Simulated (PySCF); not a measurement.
Screening by computed properties: pick the candidate that meets the target.

All species are isolated and taken at one optimised geometry, non-relativistic unless stated. Electronic properties by PySCF.

Dipoles, sizes and rotational constants follow the conformer. The torsions of the flexible species, by atom-mapped SMILES:
- `[CH3:1][NH:2][Si:3]([CH3:4])([CH3:5])[SiH2:6][SiH2:7][F:8]`: C1–N2–Si3–C4 64°, N2–Si3–Si6–Si7 -161°, Si3–Si6–Si7–F8 -19°
- `[CH3:1][O:2][CH2:3][Si:4]([CH3:5])([SiH3:6])[SiH3:7]`: C1–O2–C3–Si4 -179°, O2–C3–Si4–C5 180°
- `[CH3:1][O:2]/[C:3](=[CH:4]\[SiH3:5])[CH2:6][C:7]([NH2:8])=[O:9]`: C1–O2–C3–C4 175°, O2–C3–C6–C7 -74°, C3–C6–C7–N8 -53°, H–N8–C7–C6 8°, H–N8–C7–C6 177°
- `[CH3:1][NH:2][C@:3]([CH3:4])([SiH3:5])[SiH2:6][SiH2:7][F:8]`: C1–N2–C3–C4 -56°, N2–C3–Si6–Si7 37°, C3–Si6–Si7–F8 158°

The conformers of `C=C(OC)[SiH2]/N=C\CO`, `C=C([SiH2]N)C(=O)COC`, `CC[SiH2]O[Si@@H]1C=C[SiH2]N1` and `CC(=O)N[Si](O)(O)OC=O` aren't listed.

Question: Wanted: dipole moment between 2.1 D and 3 D (PBE0/pcSseg-1) and smallest rotational constant below 0.73 GHz (GFN2-xTB), at GFN2-xTB geometries. Which candidate meets both?
A. `CN[C@](C)([SiH3])[SiH2][SiH2]F`
B. `CN[Si](C)(C)[SiH2][SiH2]F`
C. `CO/C(=C\[SiH3])CC(N)=O`
D. `COC[Si](C)([SiH3])[SiH3]`

Answer: B. Computed values:
| species | dipole moment | smallest rotational constant |
| --- | --- | --- |
| CO/C(=C\[SiH3])CC(N)=O | 0.94 D | 0.678 GHz |
| COC[Si](C)([SiH3])[SiH3] | 2.04 D | 0.790 GHz |
| CN[Si](C)(C)[SiH2][SiH2]F | 2.23 D | 0.563 GHz |
| CN[C@](C)([SiH3])[SiH2][SiH2]F | 3.57 D | 0.626 GHz |

Question: Wanted: HOMO–LUMO gap below 5.6 eV (PBE0/pcSseg-1) and HOMO energy above -7.5 eV (PBE0/pcSseg-1), at GFN2-xTB geometries. Which candidate meets both?
A. `CC(=O)N[Si](O)(O)OC=O`
B. `C([SiH2]O[Si@H]1N[SiH2]C=C1)C`
C. `CN[Si](C)(C)[SiH2][SiH2]F`
D. `C(O)/C=N\[SiH2]C(=C)OC`
E. `COC[Si](C)([SiH3])[SiH3]`
F. `C(OC)C(=O)C([SiH2]N)=C`

Answer: F. Computed values:
| species | HOMO–LUMO gap | HOMO energy |
| --- | --- | --- |
| C(OC)C(=O)C([SiH2]N)=C | 5.44 eV | -7.00 eV |
| CN[Si](C)(C)[SiH2][SiH2]F | 5.79 eV | -6.56 eV |
| C(O)/C=N\[SiH2]C(=C)OC | 5.93 eV | -6.74 eV |
| C([SiH2]O[Si@H]1N[SiH2]C=C1)C | 6.68 eV | -7.43 eV |
| COC[Si](C)([SiH3])[SiH3] | 7.21 eV | -7.58 eV |
| CC(=O)N[Si](O)(O)OC=O | 7.75 eV | -8.13 eV |

Run times: 8 timed runs behind this (PBE0/pcSseg-1 NMR shielding; inputs of 17 to 22 atoms) took 33 s to 1.8 min of wall time each (median 54 s), on one thread of various Arm Neoverse and Intel Xeon processors. The hosts were shared, so the times are rough.
